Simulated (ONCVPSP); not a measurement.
Cutoff test, fluorine (F), ONCV

```
Element                 : F (Z = 9)
Generator               : ONCVPSP 4.0.1
Type                    : optimised norm-conserving Vanderbilt (ONCV)
Functional              : LDA (Perdew-Wang 92)
Relativity              : non-relativistic
Frozen core             : [He]
Valence charge          : 7
Reference configuration : 2s2 2p4 (charge +1)
Partial waves           : 2s: rc 0.80 bohr, ncon 3, nbas 8, qcut 7.2 1/bohr, local; 2p: rc 1.85 bohr, ncon 3, nbas 7, qcut 6.3 1/bohr, 3 projectors, debl 1.1 Ha
Local potential         : the s channel
Core correction         : polynomial model core, fcfact 0.25
```

For each optimised wave give the share of its norm inside rc, the residual kinetic energy above qcut (Ha) and the cutoffs (Ha) for errors of 10, 1, 0.1 and 0.01 mHa per electron.

| wave | norm inside rc | residual KE | 10 mHa | 1 mHa | 0.1 mHa | 0.01 mHa |
| --- | --- | --- | --- | --- | --- | --- |
| 2s | 0.399 | 7.6e-03 | 23.8 | 187.0 | 393.7 | not reached |
| 2p | 0.932 | 7.7e-05 | 13.9 | 16.8 | 20.1 | 60.6 |
| p projector 2 | 0.115 | 1.4e-04 | 13.3 | 17.1 | 20.7 | 57.9 |
| p projector 3 | 0.168 | 7.0e-04 | 15.5 | 19.3 | 29.2 | 60.9 |

The occupied waves need 187 Ha and 394 Ha for 1 and 0.1 mHa. Its largest configuration-test error is +3048 meV.

Cost: the ONCVPSP run behind this needed 1.9 s (wall time) on one thread (processor not recorded).
